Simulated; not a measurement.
A set of 12 reactions (ligand exchange), with CCSD(T)/CBS values in kJ/mol:

```json
{"reaction": "`[CH3][AlH][O]BN` + `O[SiH3]` → `NBO[SiH3]` + `[CH3][AlH][OH]`", "ΔE": "-3.5"}
{"reaction": "`[Cu][c]1ccccc1` + `[SiH3]N[SiH3]` → `[SiH3][N]([SiH3])[Cu]` + `c1ccccc1`", "ΔE": "-45.7"}
{"reaction": "`OC(F)(F)[SiH2]Cl` + `CC(N)=O` → `CC(=O)N[SiH2]Cl` + `OC(F)F`", "ΔE": "-100.7"}
{"reaction": "`[SiH3][S][SnH3]` + `N=C(O)CO` → `OC/C(O)=N\\[SiH3]` + `[SH][SnH3]`", "ΔE": "17.4"}
{"reaction": "`CB(N)Br` + CH₃OH → `COB(N)Br` + CH₄", "ΔE": "-114.3"}
{"reaction": "`BBCCCl` + `C=C(N)O` → `BOC(=C)N` + `BCCCl`", "ΔE": "-131.6"}
{"reaction": "`CC(C)[NH][InH][F]` + HCl → `CC(C)[NH][InH][Cl]` + H–F", "ΔE": "-58.3"}
{"reaction": "`O[Si](F)([SiH3])S` + H–F → `O[Si](F)(F)[SiH3]` + H₂S", "ΔE": "-89.7"}
{"reaction": "`[NH]=[W](=[NH])([F])[Cl]` + H–F → `[NH]=[W](=[NH])([F])[F]` + HCl", "ΔE": "15.4"}
{"reaction": "`CB[S][GeH3]` + `O=C(O)O` → `CBOC(=O)O` + `[SH][GeH3]`", "ΔE": "-20.1"}
{"reaction": "`FC1(F)O[CH]1[AlH2]` + `BN` → `B[NH][AlH2]` + `FC1(F)CO1`", "ΔE": "-81.2"}
{"reaction": "`BBCCCl` + HCl → `BBCl` + `CCCl`", "ΔE": "-90.4"}
```

Gas-phase electronic energies from the program, PBE0-D4/def2-TZVP geometries. CCSD(T)/CBS adds triple-zeta CCSD(T) − MP2 to the extrapolated MP2 energy (def2 sets, frozen cores). This one scheme is used for every species. DFT in def2-TZVPP. B3LYP here is the variant with VWN-RPA as its local correlation; programs differ in this. Elements past krypton have def2 core potentials. For Br, Ge, In, Sn, W outer-core shells are correlated without core-valence functions, which leaves a few kJ/mol of doubt a bond. Scalar relativity is left out up to krypton. Each species was taken in one conformer, which may not be the lowest.

(1) Give the mean, mean absolute and largest difference (level minus CCSD(T)/CBS, kJ/mol) for: PBE-D4, PBE0-D4, B3LYP-D4, ωB97X-V, B2PLYP, PBE0, B3LYP, MP2/def2-TZVPP, SCS-MP2/def2-TZVPP, CCSD/def2-TZVPP, HF/def2-QZVPP, HF/CBS(def2), MP2/CBS(def2), CCSD/CBS(def2). (Best estimate.)

The largest T1 diagnostic in the set is 0.026, for `[SiH3][N]([SiH3])[Cu]` (customary mark 0.02).

CCSD(T)/CBS is a level of theory with its own doubt, and the functionals carry their triple-zeta basis error, so these figures describe this set and don't rank the functionals.

## Answers

(1) Computed: 
```
             level   mean  mean absolute  largest
            PBE-D4    7.5            9.4     23.9
           PBE0-D4    3.9            5.2     12.6
          B3LYP-D4   -0.1            5.5    -13.0
           ωB97X-V   -0.9            4.5    -18.5
            B2PLYP   -1.6            5.2     10.7
              PBE0    3.4            5.0     13.6
             B3LYP   -1.0            8.0    -19.1
    MP2/def2-TZVPP   -0.5            4.9     13.0
SCS-MP2/def2-TZVPP   -2.8            3.7     -7.8
   CCSD/def2-TZVPP   -3.3            3.3     -9.1
     HF/def2-QZVPP  -12.5           13.1    -31.0
      HF/CBS(def2)  -12.6           13.2    -31.4
     MP2/CBS(def2)    1.1            4.5     17.4
    CCSD/CBS(def2)   -1.6            2.1     -6.8
```

Wall times of runs on species here (2 to 15 atoms): PBE-D4/def2-TZVPP single point (43 runs), 0.2 to 11 s each on 2 to 4 threads, plus one NVIDIA H100 GPU for 5 of the runs; B3LYP-D4/def2-TZVPP single point (43 runs), 0.25 to 14 s each on 2 to 4 threads, plus one NVIDIA H100 GPU for 5 of the runs; wB97X-V/def2-TZVPP single point (43 runs), 0.4 to 18 s each on 2 to 4 threads, plus one NVIDIA H100 GPU for 5 of the runs; MP2/def2-QZVPP single point (32 runs), 3.5 to 39 s each on 2 to 4 threads, plus one NVIDIA H100 GPU for 5 of the runs; PBE0-D4/def2-TZVP relaxation (43 runs), 0.6 s to 3.1 min each on 2 to 4 threads, plus one NVIDIA H100 GPU for 7 of the runs; PBE0-D4/def2-TZVP vibrational analysis (28 runs), 1.2 s to 3.6 min each on 2 to 4 threads, plus one NVIDIA H100 GPU for 2 of the runs. They ran on various AMD EPYC, Arm Neoverse and Intel Xeon processors (where recorded). Some hosts and some GPUs were shared, and the program was a development build.
